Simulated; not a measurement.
Am LXIX, configuration [Ar] 3d9. Method: scalar-relativistic Kohn-Sham, PBE, spin-unpolarised, spherical densities, point nucleus; computed with a radial shooting solver on a logarithmic mesh with Libxc functionals.

Radial electron density D(r) = 4 pi r^2 rho(r):

```
   r/bohr * D(r) (the largest magnitude, 181, reaches the edge; | marks zero)
 0.001257 |          *
 0.001395 |           *
 0.001547 |             *
 0.001731 |              *
 0.001921 |                *
 0.002148 |                  *
 0.002384 |                    *
 0.002666 |                       *
 0.002958 |                         *
 0.003309 |                            *
 0.003672 |                              *
 0.004074 |                                *
 0.004557 |                                   *
 0.005056 |                                     *
 0.005656 |                                      *
 0.006275 |                                        *
 0.007019 |                                         *
 0.007788 |                                         *
 0.008711 |                                         *
 0.009666 |                                        *
  0.01073 |                                       *
    0.012 |                                      *
  0.01331 |                                     *
  0.01489 |                                    *
  0.01652 |                                   *
  0.01848 |                                   *
   0.0205 |                                     *
  0.02293 |                                       *
  0.02545 |                                          *
  0.02824 |                                              *
  0.03158 |                                                  *
  0.03505 |                                                     *
   0.0392 |                                                      *
  0.04349 |                                                      *
  0.04865 |                                                   *
  0.05398 |                                               *
  0.06038 |                                           *
    0.067 |                                        *
  0.07434 |                                      *
  0.08315 |                                      *
  0.09226 |                                        *
   0.1032 |                                           *
   0.1145 |                                            *
   0.1281 |                                           *
   0.1421 |                                       *
    0.159 |                               *
   0.1764 |                       *
   0.1957 |               *
   0.2189 |        *
   0.2429 |    *
   0.2717 | *
   0.3015 |*
   0.3372 *
   0.3741 *
   0.4185 *
   0.4643 *
```

D(r) has 3 maxima, at r = 0.00798, 0.0402, 0.115 bohr, and minima at 0.0168, 0.0774 bohr, inside which lie 1.86, 11.05 electrons.

Cost: the run behind this took 0.12 s (wall time) on one thread (processor not recorded).
